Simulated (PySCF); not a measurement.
**Heavy-atom effects in `CC[Te]CC`, C₄H₁₀Te**

Molfile (atoms numbered from 1):
```
C4H10Te
     RDKit          3D

 15 14  0  0  0  0  0  0  0  0999 V2000
   -1.9306   -0.2513    0.2068 C   0  0  0  0  0  0  0  0  0  0  0  0
   -1.3504    0.8137   -0.6998 C   0  0  0  0  0  0  0  0  0  0  0  0
   -0.0045    0.0623   -2.2249 Te  0  0  0  0  0  2  0  0  0  0  0  0
    1.4147   -0.7836   -0.8203 C   0  0  0  0  0  0  0  0  0  0  0  0
    2.0572    0.2271    0.1063 C   0  0  0  0  0  0  0  0  0  0  0  0
   -2.6319    0.1958    0.9317 H   0  0  0  0  0  0  0  0  0  0  0  0
   -2.4747   -1.0168   -0.3662 H   0  0  0  0  0  0  0  0  0  0  0  0
   -1.1480   -0.7647    0.7873 H   0  0  0  0  0  0  0  0  0  0  0  0
   -0.8011    1.5826   -0.1370 H   0  0  0  0  0  0  0  0  0  0  0  0
   -2.1346    1.3328   -1.2722 H   0  0  0  0  0  0  0  0  0  0  0  0
    2.1593   -1.2785   -1.4631 H   0  0  0  0  0  0  0  0  0  0  0  0
    0.8887   -1.5765   -0.2688 H   0  0  0  0  0  0  0  0  0  0  0  0
    2.7611   -0.2699    0.7957 H   0  0  0  0  0  0  0  0  0  0  0  0
    2.6132    0.9926   -0.4551 H   0  0  0  0  0  0  0  0  0  0  0  0
    1.3101    0.7472    0.7255 H   0  0  0  0  0  0  0  0  0  0  0  0
  1  2  1  0
  2  3  1  0
  3  4  1  0
  4  5  1  0
  1  6  1  0
  1  7  1  0
  1  8  1  0
  2  9  1  0
  2 10  1  0
  4 11  1  0
  4 12  1  0
  5 13  1  0
  5 14  1  0
  5 15  1  0
M  END
```

Method: GIAO shieldings at PBE0/pcJ-1 (dyall-v2z on Te), no solvent, Gaussian nuclear model, structure from PBE0-D3(BJ)/def2-SVP; PySCF 2.14.0.

Equivalent atoms are averaged.

Isotropic shieldings, non-relativistic:
```tsv
atoms	σ (ppm)
Te3	2575
C1/C5	168.1
C2/C4	173.2
H6/H7/H8/H13/H14/H15	30.03
H9/H10/H11/H12	29.36
```

(1) Give the shieldings of the two-component calculation and the changes.

(2) How much does spin–orbit coupling lower the total energy, and what happens to the HOMO–LUMO gap?

## Answers

(1) 
```json
{"atoms": "Te3", "place against the nearest atom past Zn": "itself", "scalar change": "-154", "spin change": "+1157", "σ, full (ppm)": "3578"}
{"atoms": "C1/C5", "place against the nearest atom past Zn": "2 bonds away", "scalar change": "-0.3", "spin change": "+0.2", "σ, full (ppm)": "168.0"}
{"atoms": "C2/C4", "place against the nearest atom past Zn": "bonded", "scalar change": "-3.8", "spin change": "+24.6", "σ, full (ppm)": "194.0"}
{"atoms": "H6/H7/H8/H13/H14/H15", "place against the nearest atom past Zn": "3 bonds away", "scalar change": "-0.02", "spin change": "-0.24", "σ, full (ppm)": "29.77"}
{"atoms": "H9/H10/H11/H12", "place against the nearest atom past Zn": "2 bonds away", "scalar change": "-0.08", "spin change": "-0.61", "σ, full (ppm)": "28.67"}
```

Scalar change: spin-free X2C less non-relativistic. Spin change: spin–orbit X2C less spin-free X2C; at a heavy nucleus it also holds the spin-dependent field terms, which shield all compounds of the element alike (a few ppm at F already). Among H and C the largest spin change is at C2/C4 (bonded): shielded by 24.6 ppm, so its chemical shift falls against a spin-free estimate.

(2) With screened-nuclear spin–orbit coupling the energy falls by 29.6 eV, nearly all of it in the cores of the heavy atoms; the gap goes from 5.40 to 5.39 eV.

Cost: 3 timed runs behind this (PBE0/pcJ-1 Te:dyall-v2z NMR shielding; inputs of 15 atoms) took 79 s to 5.2 min of wall time each, on one thread of Arm Neoverse V2. The hosts were shared with other jobs, which can slow a run.
